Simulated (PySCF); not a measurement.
An unknown gives this computed stick spectrum. Level of theory: PySCF 2.14.0, density-fitted response routines, TDDFT PBE0/def2-SVPD, vertical, gas phase, core orbitals frozen in the response. Geometries: PBE0-D3(BJ)/def2-SVP, one conformer each.

| state | λ (nm) | f |
| --- | --- | --- |
| S1 | 261.1 | 0.0016 |
| S2 | 233.4 | 0.0054 |
| S3 | 217.1 | 0.0013 |
| S4 | 213.2 | 0.0037 |
| S5 | 212.8 | 0.141 |
| S6 | 202.2 | 0.010 |
| S7 | 201.4 | 0.0009 |
| S8 | 196.4 | 0.0072 |
| S9 | 194.2 | 0.0011 |
| S10 | 184.8 | 0.034 |

Orbital energies (eV): HOMO-3 -9.11, HOMO-2 -7.95, HOMO-1 -6.90, HOMO -5.46, LUMO 0.21, LUMO+1 0.85, LUMO+2 1.07.

Question: Which candidate is it? All have the formula C5H10N2OSi.
A. `C#C[Si]1(OC)NCCN1`
B. `COc1cccn1[SiH2]N`
C. `CO[C@]1(C#N)CCN[SiH2]1`
D. `c1cc(oc1)[Si@H](N)NC`
E. `CCO[SiH2]n1ccnc1`

Answer: B. Its S1, at 4.75 eV, is the lowest among the candidates; the nearest of the others has S1 at 5.41 eV. S1 is HOMO→LUMO (98%). Löwdin shares by element: HOMO carbon 58% or more, oxygen 14% (atoms not listed hold the other 28%); LUMO silicon 34%, hydrogen 26% or more, nitrogen 12% or more (atoms not listed hold the other 28%). At the same level the other candidates give, for their lowest levels:
- `CCO[SiH2]n1ccnc1`: 207 nm (f 0.045); 200 nm (f 0.008); 199 nm (f 0.001); 191 nm (f 0.073); 185 nm (f 0.006); T1 4.26 eV; HOMO -6.80, LUMO -0.02 eV
- `CN[Si@@H](N)c1ccco1`: 229 nm (f 0.007); 213 nm (f 0.337); 203 nm (f 0.002); 201 nm (f 0.005); 194 nm (f 0.012); T1 3.83 eV; HOMO -6.61, LUMO -0.20 eV
- `CO[C@]1(C#N)CCN[SiH2]1`: 216 nm (f 0.005); 206 nm (f 0.005); 197 nm (f 0.003); 184 nm (f 0.015); 183 nm (f 0.010); T1 5.44 eV; HOMO -7.06, LUMO 0.02 eV
- `C#C[Si]1(OC)NCCN1`: 229 nm (f 0.028); 216 nm (f 0.007); 212 nm (f 0.004); 205 nm (f 0.001); 197 nm (f 0.014); T1 4.78 eV; HOMO -6.51, LUMO -0.01 eV

Shape of the structure used: `[CH3:1][O:2][c:3]1[cH:4][cH:5][cH:6][n:7]1[SiH2:8][NH2:9]`: C1–O2–C3–C4 0°, C6–N7–Si8–N9 1°, H–N9–Si8–N7 74°, H–N9–Si8–N7 -77°.
Triplets come from the Tamm–Dancoff approximation.

Timing: 5 timed runs behind this (TDDFT PBE0/def2-SVPD; inputs of 19 atoms) took 3.9 to 13 min of wall time each (median 9.4 min), on one thread of various AMD EPYC, Arm Neoverse and Intel Xeon processors. The hosts were shared with other jobs, which can slow a run.
